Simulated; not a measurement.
PBE against PBE0 for Cl2H4O2Si2 (SMILES O[Si@H](Cl)O[SiH2]Cl), multiplicity 1. Each level is taken at its own relaxed geometries (where no basis is named, def2-TZVP; DFT functionals carry a dispersion term only where D3 is named).

The structure compared is the lowest at PBE0 among those that both levels reach and that pass the checks made (modes over 15 cm⁻¹, clear bonding, no singlet with degenerate open orbitals and, where defined, T1 under 0.022 for singlets or 0.03 for open shells and <S²> within 0.1 of the pure value). Its geometry at PBE0:

```xyz
10

O     -0.1909    -0.4413     2.1787
Si     0.5413    -1.0116     0.8491
Cl     2.4586    -0.2924     0.7185
O     -0.2339    -0.5870    -0.5178
Si    -0.6001     0.6594    -1.4957
Cl    -0.9788     2.3352    -0.3631
H     -0.2672     0.5073     2.3005
H      0.5664    -2.4730     0.9534
H      0.5351     0.9763    -2.3848
H     -1.8304     0.3272    -2.2386
```
Charge 0, spin multiplicity 1.

```
quantity                                 PBE   PBE0  PBE − PBE0
-------------------------------------  -----  -----  ----------
mean Cl–Si bond (Å)                    2.072  2.055      +0.017
mean O–H bond (Å)                      0.971  0.959      +0.012
mean O–Si bond (Å)                     1.644  1.625      +0.019
mean Si–H bond (Å)                     1.482  1.472      +0.010
highest mode (cm⁻¹)                     3746   3910        -163
harmonic zero-point energy (kcal/mol)  30.09  31.17       -1.09
```

The ab initio and DFT runs are restricted. Only some starts were tried; other isomers or loose complexes may lie lower. Modes are matched by rank, not by symmetry. 

PBE0 is itself an approximate functional, so these are differences between two approximations. Differences are taken before rounding.
Bonds are judged by distance (1.2 times the sum of covalent radii, 1.32 for bridging hydrogen, 1.5 where pieces are held stiffly; atoms across a flat four-ring of two O, N, S or halogen bridges, and doubly bridged s-block atoms, are not joined).
